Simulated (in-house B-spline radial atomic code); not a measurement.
Orbital energies and mean radii along the 32-electron series, configuration [Ar] 3d10 4s2 4p2. The effective charge is n√(-2ε), a non-relativistic measure. Computed with a radial B-spline atomic code at the basis-set limit: Dirac-Hartree-Fock, average of the configuration, finite nuclei.

```csv
ion,Z,energy of 4p1/2 (Eh),mean radius of 4p1/2 (bohr),energy of 3p1/2 (Eh),mean radius of 3p1/2 (bohr),energy of 3s1/2 (Eh),mean radius of 3s1/2 (bohr),effective charge of 4p1/2
Hg48+,80,-101.22,0.34951,-210.41,0.16729,-220.62,0.17667,56.912
Tl49+,81,-105.21,0.34297,-218.33,0.16429,-228.75,0.17362,58.024
Pb50+,82,-109.3,0.33662,-226.43,0.16136,-237.07,0.17064,59.14
Bi51+,83,-113.47,0.33046,-234.7,0.15852,-245.57,0.16773,60.259
Po52+,84,-117.74,0.32448,-243.17,0.15574,-254.26,0.1649,61.382
At53+,85,?,?,?,?,?,?,?
Rn54+,86,?,?,?,?,?,?,?
Fr55+,87,-131.11,0.30752,-269.73,0.14779,-281.51,0.15679,64.773
```

Task: Fill in the row of At53+.

Result: energy of 4p1/2 (Eh): -122.1; mean radius of 4p1/2 (bohr): 0.31867; energy of 3p1/2 (Eh): -251.83; mean radius of 3p1/2 (bohr): 0.15303; energy of 3s1/2 (Eh): -263.15; mean radius of 3s1/2 (bohr): 0.16213; effective charge of 4p1/2: 62.508.

Task: Fill in the row of Rn54+.

Result: energy of 4p1/2 (Eh): -126.56; mean radius of 4p1/2 (bohr): 0.31302; energy of 3p1/2 (Eh): -260.68; mean radius of 3p1/2 (bohr): 0.15038; energy of 3s1/2 (Eh): -272.23; mean radius of 3s1/2 (bohr): 0.15943; effective charge of 4p1/2: 63.638.

Task: How does the screening of 4p1/2 change?

Result: Z less the effective charge goes from 23.09 at Z = 80 to 22.23 at Z = 87; as the effective charge is taken from the energy by the non-relativistic formula, relativistic binding enters this too.

Run times: 8 timed runs behind this needed 0.47 to 1 s of wall time each (median 0.67 s), on one thread (processor not recorded).
